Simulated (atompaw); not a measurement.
## Building the PAW (atompaw) potential for Rh (Z = 45) (LDA (PW92), scalar-relativistic).

The input file (atompaw 4.2.0.5):

```
Rh 45
LDA-PW scalarrelativistic loggrid 1500 logderivrange -8 5 326
5 5 4 0 0 0
5 0 1
5 1 0
4 2 8
0 0 0
c
c
c
v
v
c
c
v
v
c
v
2
1.80 1.45 1.40 1.05
n
n
y
2.4
n
custom polynom2 7 10 vanderbiltortho besselshape
bessel
1.75
1.80
1.70
1.80
1.30
1.30
PWSCFOUT
UPFDX 0.0125d0 UPFXMIN -7.d0 UPFZMESH 45.d0
END
```

Command:

```bash
atompaw < Rh.input > Rh.log
```

Resulting log (summary file):

```
Completed calculations for Rh (AE)

 Exchange-correlation type: LDA, Perdew-Wang correlation

 Radial integration grid is logarithmic
 r0 =   1.9184428E-04 h =   8.6329924E-03   n =      1500 rmax =   8.0000000E+01

 Scalar relativistic calculation

 AEatom converged in  30 iterations
   nz     =  45.00
   delta  =       5.442729596775E-17

 All Electron Orbital energies:
  n  l      occupancy      energy
  1  0      2.0000000E+00 -1.6911347E+03
  2  0      2.0000000E+00 -2.4523537E+02
  3  0      2.0000000E+00 -4.3784244E+01
  4  0      2.0000000E+00 -6.0675431E+00
  5  0      1.0000000E+00 -3.3703001E-01
  2  1      6.0000000E+00 -2.1993307E+02
  3  1      6.0000000E+00 -3.5466189E+01
  4  1      6.0000000E+00 -3.7140473E+00
  5  1      0.0000000E+00 -7.1111395E-02
  3  2      1.0000000E+01 -2.2122290E+01
  4  2      8.0000000E+00 -4.5172463E-01

 Total energy
   Total                    :    -9559.00321477935177

 ---
 Completed calculations for Rh (SC)

 Exchange-correlation type: LDA, Perdew-Wang correlation

 Radial integration grid is logarithmic
 r0 =   1.9184428E-04 h =   8.6329924E-03   n =      1500 rmax =   8.0000000E+01

 Scalar relativistic calculation

 SCatom converged in   2 iterations
   nz     =  45.00
   delta  =       8.061600771637E-18

 Valence Electron Orbital energies:
  n  l      occupancy      energy
   4  0      2.0000000E+00 -6.0675431E+00
   5  0      1.0000000E+00 -3.3703001E-01
   4  1      6.0000000E+00 -3.7140473E+00
   5  1      0.0000000E+00 -7.1111394E-02
   4  2      8.0000000E+00 -4.5172463E-01

 Total energy
   Total                    :    -9559.00321477575199
   Valence                  :     -460.30365451677994

 PAW parameters:
       lmax =            2
         rc =    1.8076709442252614
        irc =         1061
   rc_shape =    1.4567222396731663
    rc_vloc =    1.4072708673958456
    rc_core =    1.0583579351762527
   Vloc: truncated form - Vps(r)=A.sin(qr)/r for r<rc
   Projector type: improved polynomial pseudization + Vanderbilt ortho.
   Bessel compensation charge shape zeroed at   1.4567E+00

 Number of basis functions     6
 No.   n  nodes  l      Energy         Cp coeff         Occ
  1    4    3    0   -0.6067543E+01 -0.1907848E+01  0.2000000E+01
  2    5    4    0   -0.3370300E+00  0.7464637E+01  0.1000000E+01
  3    4    2    1   -0.3714047E+01  0.6759886E+00  0.6000000E+01
  4    5    3    1   -0.7111139E-01  0.2080210E+03  0.0000000E+00
  5    4    1    2   -0.4517246E+00  0.8005318E+02  0.8000000E+01
  6  999    2    2    0.2400000E+01  0.1359334E+02  0.0000000E+00

 Eigenvalues of overlap operator (in the basis of projectors):
    1        6.74841239E-01
    2        7.77435301E-01
    3        1.86750214E+00
    4        2.66115058E+01
    5        4.68178737E+02
    6        2.60502839E+03

 Orbital leakage outside PAW augmentation regions
   orb  is_core?  %out_of_sphere
   1 0    T           0.00
   2 0    T           0.00
   3 0    T           0.00
   4 0    F           2.03
   5 0    F          91.82
   2 1    T           0.00
   3 1    T           0.00
   4 1    F           5.10
   5 1    F          97.95
   3 2    T           0.00
   4 2    F          30.80

 Summary of PAW energies
   Total valence energy     :   -460.30072350201192
   Smooth energy            :    136.87514875187796
   One center               :   -597.17587225388991
   Smooth kinetic           :     54.31382608452992
   Vloc energy              :     28.00552653612100
   Smooth exch-corr         :    -18.00991632890288
   One-center xc            :   -249.64609153241457
```

The run took about 2.4 s on one core of a shared server CPU.
